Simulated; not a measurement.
The gradient vanishes at this geometry of [B5]+.

```xyz
5

B      1.1624     0.1027    -0.2263
B      0.1027     1.1624    -0.2263
B     -1.1624    -0.1027    -0.2263
B     -0.1027    -1.1624    -0.2263
B      0.0000     0.0000     0.9051
```
Charge +1, spin multiplicity 1.

### Question
A frequency calculation with B3LYP (VWN5)-D3(BJ)/def2-TZVP, restricted follows. What does it show?

### Answer
Saddle of order 2, 546i, 290i cm⁻¹. Vibrational wavenumbers (cm⁻¹): 546i, 290i, 630, 641, 781, 1019, 1061, 1271, 1284. The lowest imaginary mode moves mainly B5, B1, B3, B2, B4. Stepping along it and relaxing lowers the energy by 3.17 eV: the atoms rearrange to a network that is planar, 5 bonds (5 B with 2 neighbours), SMILES B1=B[B+]B=B1, and the point group is then D5h (minimum). The finite-difference Hessian keeps the D3 coordination weights fixed. The multiplicity was held at 1; other spin states were not compared, and one may lie lower.
